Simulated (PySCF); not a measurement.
BaCl2, triplet, geometry from GFN2-xTB (such geometries of metal compounds can be far from the true shape) (a higher spin typed on purpose: for a closed-shell molecule this is an excited state) (core potentials on Ba); PySCF with B3LYP/def2-SVP, SS(V)PE(dimethylsulfoxide).

PySCF was given this input:
```python
from pyscf import gto, scf, dft, solvent

mol = gto.Mole()
mol.atom = '''
    Ba    0.58760584   -0.45595099    0.57039817
    Cl   -0.00410212    0.94932853   -1.77371937
    Cl   -1.93154064    0.55262766   -0.10523930
'''
mol.basis = 'def2-svp'
mol.ecp = {'Ba': 'def2-svp'}
mol.spin = 2
mol.verbose = 3
mol.build()

mf = dft.UKS(mol)
mf.xc = 'b3lyp'
mf = mf.PCM()
mf.with_solvent.method = 'SS(V)PE'
mf.with_solvent.eps = 46.826
mf.kernel()
```

The log (banner, timings and long lists left out):

```
WARN: PCM is an experimental feature. It is still in testing.
Features and APIs may be changed in the future.

converged SCF energy = -945.665094695025  <S^2> = 2.002634  2S+1 = 3.0017555
```
